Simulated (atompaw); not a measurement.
## Cutoff test, ruthenium, PAW (atompaw)

- Element: ruthenium (Ru)
- Generator: atompaw 4.2.0.5
- Type: PAW
- Functional: PBEsol
- Relativity: scalar-relativistic
- Frozen core: [Kr]
- Valence charge: 8
- Reference configuration: 4d6 5s0 5p0 (charge +2)
- Partial waves: 5s (bound, empty): rc 2.10 bohr; 5s channel at -0.95 Ry: rc 2.10 bohr; 5p (bound, empty): rc 3.00 bohr; 5p channel at -0.4 Ry: rc 3.00 bohr; 4d (bound): rc 1.90 bohr; 4d channel at -0.1 Ry: rc 1.90 bohr
- Local potential: bessel scheme, radius 2.60 bohr
- Core correction: smooth core density matched at 1.95 bohr
- Augmentation charge: sinc compensation charge, radius 2.40 bohr; PAW radius 3.00 bohr; waves and projectors: custom rrkj vanderbiltortho

The pseudo-atom Hamiltonian at the reference potential is diagonalised in spherical Bessel functions j_l(qr) that vanish at 20 bohr, with q² up to the cutoff. All-electron valence levels (Ry): 5s -1.3954, 5p -0.9784, 4d -1.7735.

Question: How do the lowest levels (Ry) of each channel move with the cutoff, and are there ghosts?

Answer:

| cutoff (Ry) | s #1 | s #2 | p #1 | d #1 | f #1 | Σ f·Δε (mRy) |
| --- | --- | --- | --- | --- | --- | --- |
| 8 | -1.3928 | -0.5250 | -0.9783 | -1.2971 | -0.2884 | 2858.5 |
| 12 | -1.3948 | -0.5260 | -0.9784 | -1.5779 | -0.2884 | 1173.4 |
| 18 | -1.3952 | -0.5261 | -0.9784 | -1.7354 | -0.2885 | 228.5 |
| 25 | -1.3953 | -0.5261 | -0.9784 | -1.7687 | -0.2885 | 28.7 |
| 30 | -1.3953 | -0.5261 | -0.9784 | -1.7728 | -0.2885 | 4.5 |
| 40 | -1.3954 | -0.5261 | -0.9784 | -1.7731 | -0.2885 | 2.2 |
| 50 | -1.3954 | -0.5261 | -0.9784 | -1.7734 | -0.2885 | 0.4 |
| 60 | -1.3954 | -0.5261 | -0.9784 | -1.7734 | -0.2885 | 0.3 |
| 400 | -1.3954 | -0.5261 | -0.9784 | -1.7735 | -0.2885 | 0.0 |

Result: no extra level below or beside the all-electron valence levels (s, p, d, f tested); 10 mRy is reached at 30 Ry and 1 mRy at 50 Ry.

Timing: the atompaw run behind this took 1.7 s (wall time) on one thread (processor not recorded).
